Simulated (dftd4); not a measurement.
H11Si5, charge +1, singlet, geometry from GFN2-xTB (a state made from the parent by changing its charge); D4 for b97d (dftd4).

Here is a job for dftd4.
```
$ dftd4 mol.xyz --func b97d --charge 1 --json dftd4.json --noedisp

# file mol.xyz
16

Si    -1.16448978    -0.13359737     1.90481182
Si     0.04780981     0.02046021    -0.08473223
Si    -0.01304980     2.34876037    -0.68009376
Si    -1.12709623    -1.42875830    -1.59944141
Si     2.22380649    -0.80742546     0.51158211
H     -1.78466999     0.91558987     2.72648815
H     -1.52644069    -1.30815609     2.71237428
H      0.57734654     3.13673348     0.39939263
H      0.75016653     2.51647866    -1.91175809
H     -1.40372408     2.74963630    -0.88134664
H     -0.55422175    -1.25083498    -2.92795835
H     -0.98770975    -2.81265771    -1.15596034
H     -2.53899570    -1.04960998    -1.58943093
H      2.66879956    -0.09915926     1.71044416
H      2.13551211    -2.23725306     0.79221083
H      3.12621007    -0.55291943    -0.60422692
```

**Question.** Write the output that dftd4 gives for this input, abridged.

**Answer.** 
```
                    ____  _____ _____     ____  _  _
      -------------|  _ \|  ___|_   _|---|  _ \| || |------------
     |             | | | | |_    | | ___ | | | | || |_           |
     |             | |_| |  _|   | ||___|| |_| |__   _|          |
     |             |____/|_|     |_|     |____/   |_|            |
     |             ===================================           |
     |            E. Caldeweyher, S. Ehlert & S. Grimme          |
     |          Mulliken Center for Theoretical Chemistry        |
     |                    University of Bonn                     |
      -----------------------------------------------------------

Rational (Becke-Johnson) damping: b97d-D4-ATM
---------------------
  s6         1.0000
  s8         1.6946
  s9         1.0000
  a1         0.2890
  a2         4.1341
 alp        16.0000
--------------------

Dispersion energy:      -6.7588501295549E-02 Eh

[Info] JSON dump of results written to 'dftd4.json'
```
